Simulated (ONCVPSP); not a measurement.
actinium (Ac), ONCV: configuration errors across variants

| Item | Value |
| --- | --- |
| Element | Ac (Z = 89) |
| Generator | ONCVPSP 4.0.1 |
| Type | optimised norm-conserving Vanderbilt (ONCV) |
| Functional | LDA (Perdew-Wang 92) |
| Relativity | fully relativistic |
| Frozen core | [Xe] 4f14 5d10 |
| Valence charge | 11 |
| Reference configuration | 6s2 6p6 6d1 7s1 (charge +1) |
| Partial waves | 6s+7s: rc 2.60 bohr, ncon 4, nbas 9, qcut 5.4 1/bohr, 2 projectors; 6p: rc 2.20 bohr, ncon 4, nbas 8, qcut 4 1/bohr, 3 projectors, debl 0.5 Ha; 6d: rc 4.00 bohr, ncon 4, nbas 9, qcut 3.6 1/bohr, 2 projectors, debl 2.6 Ha; f scattering state at 0.34 Ha: rc 4.15 bohr, ncon 4, nbas 9, qcut 2.6 1/bohr, 1 projector |
| Local potential | polynomial inside 1.45 bohr (lpopt 3, dvloc0 2 Ha) |
| Core correction | Teter function fitted to the true core (icmod 2), fcfact 0.2 |

Open shells are filled in proportion to 2j + 1.

In the p channel the program set the typed energies aside and used -0.892, 0.250, 0.750 Ha (j = l + 1/2; the other j can differ). In the f channel the program set the typed energies aside and used -0.203 Ha (j = l + 1/2; the other j can differ).

All-electron excitation energies from the reference (eV): (1) 6s2 6p6 6d1 7s2 -6.449; (2) 6s2 6p6 6d1 7s0 11.508; (3) 6s2 6p6 6d0 7s0 28.722; (4) 6s2 6p6 6d1 7s1 7p1 -3.589.

2 further variants failed, have other tests or too few solved ones, and are left out.

A true bound ghost makes a file unfit for plane-wave use even where its test errors are small: the radial tests pick states by their node count and pass the ghost by.

Errors AE − PS in meV (a dash: test not solved or not reliable):

```tsv
change	(1)	(2)	(3)	(4)	bound ghosts	GHOST(+) flags above zero
base	-0.8	-1.6	+3.9	-0.1	none	s, p3/2, f7/2, p1/2, f5/2
s: qcut 4; p: qcut 3; d: qcut 2.7; f: qcut 1.9	–	+2.4	+41	+1.2	d5/2, d3/2	s, p3/2, f7/2, p1/2, f5/2
s: qcut 4.8; p: qcut 3.6; d: qcut 3.2; f: qcut 2.3	-1.2	-2.7	+13	-0.1	none	s, p3/2, f7/2, p1/2, d3/2, f5/2
s: qcut 5.2; p: qcut 3.8; d: qcut 3.5; f: qcut 2.5	-0.9	-1.8	+5.7	-0.1	none	s, p3/2, f7/2, p1/2, d3/2, f5/2
s: qcut 6.1; p: qcut 4.5; d: qcut 4.1; f: qcut 2.9	-0.4	-0.7	-1.5	-0.1	none	s, p3/2, f7/2, p1/2, f5/2
s: qcut 6.6; p: qcut 4.9; d: qcut 4.4; f: qcut 3.2	-0.3	-0.4	-3.1	-0.1	none	s, p3/2, p1/2
```

Problem. Give the same row for: s: qcut 3.6; p: qcut 2.7; d: qcut 2.4; f: qcut 1.8.

Solution. -16, -36, +67, -3.5; bound ghosts: none; GHOST(+) flags above zero: s, p3/2, d5/2, f7/2, p1/2, d3/2, f5/2.

Timing: 7 timed runs behind this took 11 to 12 s of wall time each (median 11 s), on one thread (processor not recorded).
